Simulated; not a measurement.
Species: C$_{2}$H$_{2}$BrF, charge 0, singlet. C2H2BrF (1-bromo-1-fluoroethene, SMILES C=C(F)Br).
B3LYP-D3(BJ)/def2-TZVP minimum from the program:
```
C
C 1 1.3180
F 1 1.3335 2 122.71
H 2 1.0772 1 120.80 3 180.00
H 2 1.0811 4 119.71 1 -180.00
Br 1 1.8906 2 125.44 4 0.00
```
Charge 0, spin multiplicity 1.

Property: atomisation energy (electronic, to ground-state atoms), in kJ/mol. UHF or UKS for unpaired electrons; spin-orbit terms are left out. Cores are frozen in correlated methods (noble-gas shells, and filled d and f shells in the p block). No relativity. CBS(X,Y): correlation extrapolated as X^-3, Hartree-Fock from the larger set (Q,5: extrapolated as (X+1)exp(-9√X)). A bracket is a step between two methods taken in the basis named. Double hybrids freeze cores in their MP2 part. For partners of very few electrons the exact lower level stands in for a higher one. Spin-orbit terms, left out, reach several kcal/mol for Br and I, and more for heavier atoms.

CCSD(T)/CBS(cc-pVQZ,cc-pV5Z) + [CCSDT(Q) - CCSD(T)]/cc-pVDZ gives 2247.8 kJ/mol.

Task: What does PBE/def2-TZVPD give here, and how do the other levels compare?

Result: PBE gives 2345.7 kJ/mol, 97.9 kJ/mol above it. Differences of the others: r2SCAN/def2-TZVPD 23.3; B3LYP/def2-TZVPD -18.5; wB97M-V/def2-TZVPD 4.3; B2PLYP/def2-TZVPD -24.3; CCSD(T)/CBS(cc-pVQZ,cc-pV5Z) -2.8 kJ/mol. Nearer than PBE: r2SCAN/def2-TZVPD, B3LYP/def2-TZVPD, wB97M-V/def2-TZVPD, B2PLYP/def2-TZVPD, CCSD(T)/CBS(cc-pVQZ,cc-pV5Z).
